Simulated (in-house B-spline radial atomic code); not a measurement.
Configurations of Np⁺, with energies counted from [Rn] (5f5/2)4 (6d3/2)1 7s1. Computed with a B-spline radial code for spherical atoms: Dirac-Hartree-Fock, average of each configuration as written, Fermi nucleus of rms radius 5.74355 fm. Energies include first-order Breit, QED and recoil terms.

Occupations are held fixed; configurations that lie above the ionisation limit could autoionise.

```json
{"configuration": "[Rn] (5f5/2)2 (5f7/2)2 (6d3/2)1 7s1", "E - E(ref) (eV)": "3.3113", "highest orbital": "7s1/2", "its <r> (bohr)": "3.911"}
{"configuration": "[Rn] (5f7/2)4 (6d5/2)1 7s1", "E - E(ref) (eV)": "4.3712", "highest orbital": "6d5/2", "its <r> (bohr)": "2.942"}
{"configuration": "[Rn] (5f5/2)3 (5f7/2)1 7s1 (9p3/2)1", "E - E(ref) (eV)": "10.502", "highest orbital": "9p3/2", "its <r> (bohr)": "16.67"}
{"configuration": "[Rn] (5f5/2)3 (6d3/2)1 7s1 (10f7/2)1", "E - E(ref) (eV)": "13.479", "highest orbital": "10f7/2", "its <r> (bohr)": "45.07"}
{"configuration": "[Xe] 4f14 5d10 (5f5/2)2 (5f7/2)2 6s2 (6p1/2)1 (6p3/2)4 (6d3/2)1 7s1 (8g9/2)1", "E - E(ref) (eV)": "44.779", "highest orbital": "8g9/2", "its <r> (bohr)": "42.88"}
```

(1) Order these further configurations by energy, lowest first.
A. [Rn] (5f5/2)3 (6d5/2)2 7s1
B. [Xe] 4f14 (5d3/2)3 (5d5/2)6 (5f5/2)3 (5f7/2)1 6s2 6p6 (6d5/2)1 7s1 (11g9/2)1
C. [Rn] (5f5/2)3 (5f7/2)1 (6d3/2)1 (6g9/2)1
D. [Rn] (5f5/2)3 (5f7/2)1 (6d3/2)1 7s1
E. [Xe] 4f14 5d10 (5f5/2)2 (5f7/2)2 6s2 (6p1/2)2 (6p3/2)3 (6d3/2)1 7s1 (8p1/2)1

Answers

(1) D (1.9119 eV), A (4.218 eV), C (11.431 eV), E (30.705 eV), B (128.9 eV).

Run times: 11 timed runs behind this took 1.7 to 9.6 s of wall time each (median 1.9 s), on one thread (processor not recorded).
